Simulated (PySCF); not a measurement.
A series of related molecules.

All values: PBE0/pcSseg-1 (PySCF) at GFN2-xTB geometries, gas phase, one conformer each.

(1) Rank by LUMO energy, lowest first.
A. `C[C@H]1C[Si@@](C)(C(=O)O)C1`
B. `C[C@@H]1CS[C@@](C)(C(=O)O)C1`
C. `[C@H]1(C[C@](C1)(C(O)=O)C)OC`

(2) Rank by the lowest IAO charge on any atom, highest value first.
A. `C[C@@H]1C[C@@](C)(C(=O)O)[SiH2]1`
B. `C[C@H]1C[C@@](C(O)=O)(C)SC1`
C. `C[C@H]1C[C@]2(COC2=O)C1`
D. `O=C([Si@]1(C[C@@H](C)C1)C)O`

## Answers

(1) A (-0.64 eV), B (-0.11 eV), C (0.26 eV).

(2) C (-0.423 e), B (-0.479 e), A (-0.502 e), D (-0.717 e).

All values together:

```json
{"SMILES": "C[C@@H]1C[C@@](C)(C(=O)O)[SiH2]1", "formula": "C6H12O2Si", "μ (D)": "2.28", "HOMO (eV)": "-7.43", "LUMO (eV)": "-0.20", "lowest IAO charge (e)": "-0.502 (O)", "highest IAO charge (e)": "+0.734 (Si)", "lowest Hirshfeld charge (e)": "-0.278 (O)", "highest Hirshfeld charge (e)": "+0.348 (Si)"}
{"SMILES": "CC1=C[C@@](C)(C(=O)O)C1", "formula": "C7H10O2", "μ (D)": "1.56", "HOMO (eV)": "-6.98", "LUMO (eV)": "0.00", "lowest IAO charge (e)": "-0.486 (O)", "highest IAO charge (e)": "+0.527 (C)", "lowest Hirshfeld charge (e)": "-0.272 (O)", "highest Hirshfeld charge (e)": "+0.212 (C)"}
{"SMILES": "C[C@H]1C[Si@@](C)(C(=O)O)C1", "formula": "C6H12O2Si", "μ (D)": "1.40", "HOMO (eV)": "-7.32", "LUMO (eV)": "-0.64", "lowest IAO charge (e)": "-0.717 (C)", "highest IAO charge (e)": "+0.985 (Si)", "lowest Hirshfeld charge (e)": "-0.271 (O)", "highest Hirshfeld charge (e)": "+0.401 (Si)"}
{"SMILES": "C[C@H]1C[C@]2(COC2=O)C1", "formula": "C7H10O2", "μ (D)": "4.37", "HOMO (eV)": "-7.88", "LUMO (eV)": "0.16", "lowest IAO charge (e)": "-0.423 (C/O)", "highest IAO charge (e)": "+0.530 (C)", "lowest Hirshfeld charge (e)": "-0.252 (O)", "highest Hirshfeld charge (e)": "+0.204 (C)"}
{"SMILES": "C[C@@H]1CS[C@@](C)(C(=O)O)C1", "formula": "C7H12O2S", "μ (D)": "1.30", "HOMO (eV)": "-6.47", "LUMO (eV)": "-0.11", "lowest IAO charge (e)": "-0.479 (O)", "highest IAO charge (e)": "+0.522 (C)", "lowest Hirshfeld charge (e)": "-0.263 (O)", "highest Hirshfeld charge (e)": "+0.200 (C)"}
{"SMILES": "CO[C@H]1C[C@](C)(C(=O)O)C1", "formula": "C7H12O3", "μ (D)": "0.61", "HOMO (eV)": "-7.24", "LUMO (eV)": "0.26", "lowest IAO charge (e)": "-0.483 (O)", "highest IAO charge (e)": "+0.527 (C)", "lowest Hirshfeld charge (e)": "-0.266 (O)", "highest Hirshfeld charge (e)": "+0.218 (C)"}
```

Conformers: `[CH3:1][C@@H:2]1[CH2:3][C@@:4]([CH3:5])([C:6](=[O:7])[OH:8])[SiH2:9]1` with C3–C4–C6–O7 -151°, C4–C6–O8–H 177°, C1–C2–C3–C4 -135°, C2–C3–C4–C5 133°, C3–C4–Si9–C2 -9°, C1–C2–Si9–C4 129°; `[CH3:1][C:2]1=[CH:3][C@@:4]([CH3:5])([C:6](=[O:7])[OH:8])[CH2:9]1` with C3–C4–C6–O7 92°, C4–C6–O8–H 177°; `[CH3:1][C@H:2]1[CH2:3][Si@@:4]([CH3:5])([C:6](=[O:7])[OH:8])[CH2:9]1` with C3–Si4–C6–O7 -136°, Si4–C6–O8–H -179°; `[CH3:1][C@@H:2]1[CH2:3][S:4][C@@:5]([CH3:6])([C:7](=[O:8])[OH:9])[CH2:10]1` with S4–C5–C7–O8 97°, C5–C7–O9–H 175°, C1–C2–C3–S4 -165°, C2–C3–S4–C5 21°, C3–S4–C5–C6 128°, S4–C5–C10–C2 -31°; `[CH3:1][O:2][C@H:3]1[CH2:4][C@:5]([CH3:6])([C:7](=[O:8])[OH:9])[CH2:10]1` with C1–O2–C3–C4 76°, C4–C5–C7–O8 5°, C5–C7–O9–H 179°, O2–C3–C4–C5 130°, C3–C4–C5–C6 -133°, C4–C5–C10–C3 13°, O2–C3–C10–C5 -133°.

Timing: 6 timed runs behind this (PBE0/pcSseg-1 NMR shielding; inputs of 19 to 22 atoms) took 34 to 59 s of wall time each (median 54 s), on one thread of Arm Neoverse V1. The hosts were shared with other jobs, which can slow a run.
